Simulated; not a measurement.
Consider the formal exchange of groups at a Zn–O bond: `[CH3][Zn][O]C=N` + `C=N` → `[CH3][Zn][CH]=N` + `N=CO`.

Isolated molecules relaxed with PBE0-D4/def2-TZVP; ΔE leaves out vibrations. CCSD(T)/CBS is the MP2 limit (def2-TZVPP, def2-QZVPP) plus CCSD(T) − MP2 in def2-TZVPP, frozen cores. This one scheme is used for every species. DFT in def2-TZVPP. B3LYP here is the variant with VWN-RPA as its local correlation; programs differ in this. Scalar relativity is left out up to krypton. Each species was taken in one conformer, which may not be the lowest.

Is it downhill or uphill in electronic energy at CCSD(T)/CBS, and by how much? (Best estimate.)

The program gave: Uphill: ΔE = +76.7 kJ/mol.

What do these levels give: B2PLYP, PBE, r2SCAN, B3LYP, MP2/def2-TZVPP, SCS-MP2/def2-TZVPP, CCSD/def2-TZVPP, CCSD(T)/def2-TZVPP, HF/def2-QZVPP, MP2/def2-QZVPP, MP2/CBS(def2), CCSD/CBS(def2)? (Estimate.)

Computed: B2PLYP 75.3, PBE 61.9, r2SCAN 71.6, B3LYP 71.7, MP2/def2-TZVPP 75.0, SCS-MP2/def2-TZVPP 77.8, CCSD/def2-TZVPP 76.8, CCSD(T)/def2-TZVPP 75.3, HF/def2-QZVPP 91.2, MP2/def2-QZVPP 76.8, MP2/CBS(def2) 76.4, CCSD/CBS(def2) 78.2 kJ/mol.

Largest T1 diagnostic among the species: 0.016.

From PBE to PBE0 (25 % exact exchange), in def2-TZVPP and without D4, ΔE moves by +4.2 kJ/mol. In def2-TZVPP, CCSD(T) changes the Hartree–Fock value by −13.1 kJ/mol (the triples alone add −1.5 kJ/mol) and MP2 changes it by −13.4 kJ/mol.

Wall times of runs on species here (5 to 10 atoms): PBE0-D4/def2-TZVPP single point (4 runs), 0.8 to 5.5 s each on 2 to 4 threads; CCSD(T)/def2-QZVPP single point (2 runs), 21 s to 9.2 min each on 2 threads. The processor was Arm Neoverse V2 (where recorded). Some hosts were shared, so the times are rough. The program was a development build.
